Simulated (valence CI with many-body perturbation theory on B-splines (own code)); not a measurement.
**E1 transitions of At⁵¹⁺**

Computed by valence CI with perturbative core correlation (CI+MBPT): six valence electrons over a frozen Dirac-Fock core [Ar] 3d10, radial functions for each j: 9 s, 9 p, 8 d, 6 f, 3 g, 1 h, with the one-electron correlation potential Σ1, the two-electron term Σ2, the three-electron term Σ3, Breit, model QED; selected CI, second order for the rest, scaled by the run's own slope (own B-spline code, finite nucleus).

No measured spectrum was set against this ion. As an estimate, large intervals hold to a few tenths of a per cent, small ones and those within an open d or f shell to about a per cent. Among the levels kept, up to 630 cm⁻¹ of a level comes from second order outside the variational space, and about a tenth of that is noise between levels of different J, which matters for small intervals.

Lines 51 to 100 of 147 in falling wavelength, among levels below 3708.4 × 10³ cm⁻¹, chosen from the strongest by gf and those to the six lowest levels. Wavelengths and rates use the calculated energies. Electric multipoles are in the length gauge with retardation, E1 and E2 with the static RPA response of the core. Weak lines are less certain than strong ones. Lines between different terms over intervals too small for the method are left out, as are lines whose strength nearly cancels. The highest levels of a list are the least certain.

Levels are named by their leading jj configuration (3d3/2^4 stands for four electrons in 3d with j = 3/2), which in mixed levels can hold well under half, so a name can repeat and another be missing. Letters in brackets count levels of one name in rising energy.

```csv
λ vac (nm),Upper,Lower,A (s⁻¹),S (a.u.) with core polarisation,S without
20.46,(4s^2 4p1/2^2 4d3/2 4d5/2) J=1,(4s^2 4p1/2 4p3/2^2 4d3/2) J=2 [a],2.85e+06,3.61e-05,3.83e-05
19.86,(4s^2 4p1/2^2 4p3/2 4d5/2) J=1,(4s^2 4p1/2 4p3/2^3) J=1,1.78e+05,2.06e-06,2.22e-06
17.90,(4s^2 4p1/2 4p3/2^2 4d5/2) J=3 [c],(4s^2 4p1/2^2 4d3/2^2) J=2,9.54e+05,1.89e-05,2.00e-05
12.77,(4s^2 4p1/2^2 4d3/2 4d5/2) J=2,(4s 4p1/2^2 4p3/2^3) J=1,1.63e+06,8.39e-06,8.73e-06
12.40,(4s^2 4p1/2^2 4d3/2 4d5/2) J=1,(4s 4p1/2^2 4p3/2^3) J=1,3.30e+06,9.32e-06,9.82e-06
11.55,(4s^2 4p1/2^2 4d3/2 4d5/2) J=3,(4s 4p1/2^2 4p3/2^3) J=2,2.18e+06,1.16e-05,1.20e-05
10.77,(4s^2 4p1/2^2 4d3/2 4d5/2) J=1,(4s 4p1/2^2 4p3/2^3) J=2,3.01e+07,5.57e-05,5.87e-05
9.685,(4s 4p1/2^2 4p3/2^3) J=2,(4s^2 4p1/2 4p3/2^3) J=2,1.62e+10,3.62e-02,3.83e-02
9.430,(4s^2 4p1/2^2 4d3/2^2) J=2,(4s^2 4p1/2^2 4p3/2 4d5/2) J=1,9.07e+07,1.88e-04,1.95e-04
9.297,(4s 4p1/2^2 4p3/2^3) J=2,(4s^2 4p1/2 4p3/2^3) J=1,2.08e+10,4.13e-02,4.37e-02
9.101,(4s^2 4p1/2^2 4d3/2^2) J=2,(4s^2 4p1/2^2 4p3/2 4d5/2) J=3,2.19e+08,4.07e-04,4.28e-04
8.694,(4s^2 4p1/2^2 4d3/2^2) J=0,(4s^2 4p1/2^2 4p3/2 4d5/2) J=1,7.97e+07,2.58e-05,2.68e-05
8.663,(4s 4p1/2^2 4p3/2^3) J=1,(4s^2 4p1/2 4p3/2^3) J=2,5.14e+10,4.94e-02,5.22e-02
8.352,(4s 4p1/2^2 4p3/2^3) J=1,(4s^2 4p1/2 4p3/2^3) J=1,1.14e+10,9.81e-03,1.04e-02
8.307,(4s^2 4p1/2^2 4d3/2^2) J=2,(4s^2 4p1/2^2 4p3/2 4d5/2) J=2,5.93e+07,8.39e-05,8.86e-05
6.794,(4s^2 4p1/2 4p3/2^2 4d3/2) J=2 [a],(4s^2 4p1/2 4p3/2^3) J=2,4.82e+09,3.73e-03,3.91e-03
6.792,(4s^2 4p1/2 4p3/2^2 4d3/2) J=1 [a],(4s^2 4p1/2 4p3/2^3) J=2,1.66e+10,7.69e-03,8.07e-03
6.774,(4s^2 4p1/2^2 4d3/2 4d5/2) J=3,(4s^2 4p1/2^2 4p3/2 4d5/2) J=3,6.73e+09,7.23e-03,7.58e-03
6.769,(4s^2 4p1/2^2 4d3/2 4d5/2) J=2,(4s^2 4p1/2^2 4p3/2 4d5/2) J=1,8.84e+09,6.77e-03,7.11e-03
6.666,(4s^2 4p1/2^2 4d3/2 4d5/2) J=1,(4s^2 4p1/2^2 4p3/2 4d5/2) J=1,5.13e+09,2.25e-03,2.36e-03
6.640,(4s^2 4p1/2^2 4d3/2 4d5/2) J=4,(4s^2 4p1/2^2 4p3/2 4d5/2) J=3,3.93e+09,5.12e-03,5.39e-03
6.637,(4s^2 4p1/2^2 4p3/2 4d3/2) J=1,(4s^2 4p1/2^2 4p3/2^2) J=0,1.15e+10,4.99e-03,5.22e-03
6.623,(4s^2 4p1/2 4p3/2^2 4d3/2) J=3 [a],(4s^2 4p1/2 4p3/2^3) J=2,5.21e+09,5.22e-03,5.49e-03
6.601,(4s^2 4p1/2 4p3/2^2 4d3/2) J=2 [a],(4s^2 4p1/2 4p3/2^3) J=1,1.02e+09,7.25e-04,7.63e-04
6.599,(4s^2 4p1/2 4p3/2^2 4d3/2) J=1 [a],(4s^2 4p1/2 4p3/2^3) J=1,5.05e+09,2.15e-03,2.25e-03
6.598,(4s^2 4p1/2^2 4d3/2 4d5/2) J=2,(4s^2 4p1/2^2 4p3/2 4d5/2) J=3,1.07e+10,7.55e-03,7.92e-03
6.575,(4s^2 4p1/2 4p3/2^2 4d3/2) J=0,(4s^2 4p1/2 4p3/2^3) J=1,3.51e+10,4.93e-03,5.16e-03
6.453,(4s^2 4p1/2^2 4d3/2^2) J=2,(4s^2 4p1/2^2 4p3/2 4d3/2) J=3,1.65e+10,1.09e-02,1.14e-02
6.433,(4s^2 4p1/2^2 4d3/2^2) J=2,(4s^2 4p1/2^2 4p3/2 4d3/2) J=1,2.09e+10,1.37e-02,1.44e-02
6.412,(4s^2 4p1/2^2 4p3/2 4d3/2) J=2,(4s^2 4p1/2^2 4p3/2^2) J=2,1.98e+10,1.29e-02,1.35e-02
6.324,(4s^2 4p1/2^2 4d3/2 4d5/2) J=3,(4s^2 4p1/2^2 4p3/2 4d5/2) J=2,1.55e+10,1.36e-02,1.42e-02
6.291,(4s^2 4p1/2^2 4d3/2^2) J=2,(4s^2 4p1/2^2 4p3/2 4d3/2) J=2,2.05e+10,1.26e-02,1.32e-02
6.271,(4s^2 4p1/2^2 4p3/2 4d3/2) J=1,(4s^2 4p1/2^2 4p3/2^2) J=2,3.40e+10,1.24e-02,1.30e-02
6.253,(4s^2 4p1/2^2 4p3/2 4d3/2) J=3,(4s^2 4p1/2^2 4p3/2^2) J=2,2.81e+09,2.37e-03,2.50e-03
6.234,(4s^2 4p1/2 4p3/2^2 4d3/2) J=2 [b],(4s^2 4p1/2 4p3/2^3) J=2,5.04e+09,3.01e-03,3.17e-03
6.193,(4s^2 4p1/2^2 4d3/2 4d5/2) J=3,(4s^2 4p1/2^2 4p3/2 4d5/2) J=4,1.23e+10,1.01e-02,1.05e-02
6.170,(4s^2 4p1/2^2 4d3/2 4d5/2) J=2,(4s^2 4p1/2^2 4p3/2 4d5/2) J=2,4.10e+08,2.38e-04,2.50e-04
6.084,(4s^2 4p1/2^2 4d3/2 4d5/2) J=1,(4s^2 4p1/2^2 4p3/2 4d5/2) J=2,2.38e+10,7.95e-03,8.33e-03
6.082,(4s^2 4p1/2^2 4d3/2^2) J=0,(4s^2 4p1/2^2 4p3/2 4d3/2) J=1,7.53e+10,8.36e-03,8.76e-03
6.081,(4s^2 4p1/2^2 4d3/2 4d5/2) J=4,(4s^2 4p1/2^2 4p3/2 4d5/2) J=4,3.33e+10,3.33e-02,3.48e-02
6.071,(4s^2 4p1/2 4p3/2^2 4d3/2) J=2 [b],(4s^2 4p1/2 4p3/2^3) J=1,7.73e+08,4.27e-04,4.46e-04
6.049,(4s^2 4p3/2^4) J=0,(4s^2 4p1/2^2 4p3/2 4d3/2) J=1,1.26e+09,1.38e-04,1.45e-04
5.924,(4s^2 4p1/2 4p3/2^2 4d3/2) J=3 [b],(4s^2 4p1/2 4p3/2^3) J=2,4.93e+08,3.54e-04,3.73e-04
5.882,(4s^2 4p1/2 4p3/2^2 4d3/2) J=2 [c],(4s^2 4p1/2 4p3/2^3) J=2,1.40e+09,7.02e-04,7.44e-04
5.839,(4s^2 4p1/2 4p3/2^2 4d3/2) J=1 [b],(4s^2 4p1/2 4p3/2^3) J=2,6.21e+09,1.83e-03,1.90e-03
5.737,(4s^2 4p1/2 4p3/2^2 4d3/2) J=2 [c],(4s^2 4p1/2 4p3/2^3) J=1,3.52e+05,1.64e-07,2.72e-07
5.695,(4s^2 4p1/2 4p3/2^2 4d3/2) J=1 [b],(4s^2 4p1/2 4p3/2^3) J=1,1.68e+09,4.59e-04,4.86e-04
5.603,(4s^2 4p1/2 4p3/2^2 4d3/2) J=1 [c],(4s^2 4p1/2 4p3/2^3) J=2,2.17e+08,5.65e-05,6.15e-05
5.528,(4s^2 4p1/2 4p3/2^2 4d5/2) J=3 [a],(4s^2 4p1/2 4p3/2^3) J=2,1.26e+09,7.36e-04,7.69e-04
5.471,(4s^2 4p1/2 4p3/2^2 4d3/2) J=1 [c],(4s^2 4p1/2 4p3/2^3) J=1,3.06e+06,7.42e-07,7.26e-07
```

Cost: the calculation behind this took 16 min (wall time) on one thread of Intel Xeon at 2.3 GHz. The host was shared with other jobs, which can slow a run.
